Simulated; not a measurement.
Ligand-field states of trans-Ni(CN)2(CNMe)2 (C₆H₆N₄Ni) at its PBE-D4/def2-SVP geometry (relaxed as a singlet).

```xyz
17

Ni    0.0018    0.0030    0.0040
C     0.6343   -0.6272   -1.6337
N     1.0356   -1.0224   -2.6690
C     0.6955   -1.4470    0.8295
N     1.1459   -2.3906    1.3664
C     1.6902   -3.5207    2.0068
H     0.9103   -4.3006    2.1223
H     2.0674   -3.2443    3.0121
H     2.5240   -3.9359    1.4056
C    -0.6284    0.6351    1.6418
N    -1.0207    1.0371    2.6779
C    -0.6952    1.4498   -0.8239
N    -1.1493    2.3905   -1.3631
C    -1.6946    3.5144   -2.0132
H    -0.9645    4.3491   -1.9990
H    -2.6193    3.8424   -1.4969
H    -1.9331    3.2674   -3.0674
```

CASSCF(8,5) on the Ni 3d shell in def2-SVP, averaged with equal weights over 10 triplets and 15 singlets, then SC-NEVPT2; no spin–orbit coupling. The space holds no ligand orbitals and no second d shell, so covalent complexes are described poorly. NEVPT2 shifts the excited states by 1.5 to 3.1 eV; shifts past about 1.5 eV mark a space that is too small, and such energies aren't to be trusted.

**Question.** Estimate the states' energies above the lowest.

**Answer.** 
```tsv
state	CASSCF (eV)	NEVPT2 (eV)
triplet 1	0.64	2.42
triplet 2	0.87	2.64
triplet 3	1.20	3.11
triplet 4	2.02	3.84
triplet 5	4.08	7.19
triplet 6	4.10	7.18
triplet 7	4.27	7.40
triplet 8	5.04	7.83
triplet 9	6.08	8.77
triplet 10	6.25	9.01
singlet 1	0.00	0.00
singlet 2	2.69	4.24
singlet 3	2.75	4.27
singlet 4	3.06	4.72
singlet 5	3.25	4.87
singlet 6	6.01	8.89
singlet 7	6.31	9.18
singlet 8	6.47	9.27
singlet 9	6.62	9.45
singlet 10	6.77	9.50
singlet 11	7.08	9.92
singlet 12	7.16	10.00
singlet 13	7.23	10.12
singlet 14	7.25	10.12
singlet 15	10.76	12.86
```
The lowest NEVPT2 state is a singlet. Hardware: 2 threads of AMD EPYC 7R13 on a shared host. Wall time 2 min, peak host memory 1.7 GiB.
